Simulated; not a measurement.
Fr XII, configuration [Kr] 4d10 4f14 5s1 5p6 5d8 6s1 (not the ground configuration). Method: Dirac Kohn-Sham, BLYP, spin-unpolarised, spherical densities, finite nucleus; open shells are shared between the two j in proportion to 2j + 1; Fermi nuclear charge, rms radius 5.6951 fm; computed with a radial shooting solver on a logarithmic mesh with Libxc functionals.

X-ray form factor f0, the Fourier transform of the density (f0(0) = 76):

sin(theta)/lambda (1/angstrom),f0 (electrons)
0.05,75.602
0.1,74.438
0.15,72.599
0.2,70.216
0.25,67.443
0.3,64.435
0.4,58.241
0.5,52.414
0.6,47.292
0.8,39.147
1,32.957
1.25,26.827
1.5,22.102
2,16.381

The calculation behind this took 0.16 s on one thread (processor not recorded).
